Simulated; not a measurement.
Results of a calculation; reference values are marked as such.
Species: Al. Configuration: [Ne] 3s2 3p1.

Code: a radial shooting solver on a logarithmic mesh with Libxc functionals. Model: non-relativistic Kohn-Sham, PBE, spin-polarised, spherical densities, point nucleus; open shells are filled with parallel spins first.

Energy parts (eV):
| part | energy |
|---|---|
| total | -6591.470 |
| kinetic | 6580.772 |
| electron-nucleus | -15742.007 |
| Hartree | 3070.434 |
| exchange-correlation | -500.669 |

Orbitals (lengths in bohr, moments of r in powers of bohr; <r^-3> diverges for s and p1/2; r(max) is where P^2 peaks; r(90%) holds 90 % of the orbital's charge):
orbital,occ.,eigenvalue (eV),<r^-3>,r(90%),r(max),<r^2>
1s up,1,-1507.615,-,0.215,0.07870,0.01956
1s down,1,-1507.570,-,0.215,0.07869,0.01956
2s up,1,-107.6588,-,0.993,0.4980,0.4727
2s down,1,-107.6037,-,0.993,0.4981,0.4727
2p up,3,-69.6327,35.48,1.02,0.4291,0.4638
2p down,3,-69.5622,35.47,1.02,0.4292,0.4636
3s up,1,-8.0238,-,3.90,2.106,7.600
3s down,1,-7.2590,-,3.91,2.073,7.552
3p up,1,-3.0179,1.342,5.40,2.644,13.87
3p down,0,-2.2320,1.339,5.56,2.630,14.56

The highest occupied level is 3p up at -3.018 eV. The spin density at the nucleus is -0.1287 e/bohr^3 (1s -0.0282, 2s 0.0175, 3s -0.1179), a Fermi contact field of -6.75 T. Summed over all electrons, <r^2> = 32.79 bohr^2, which gives a Langevin (diamagnetic) susceptibility term of -26 x 10^-6 cm^3/mol.

The run behind this took 3.7 s of wall time on one thread (processor not recorded).
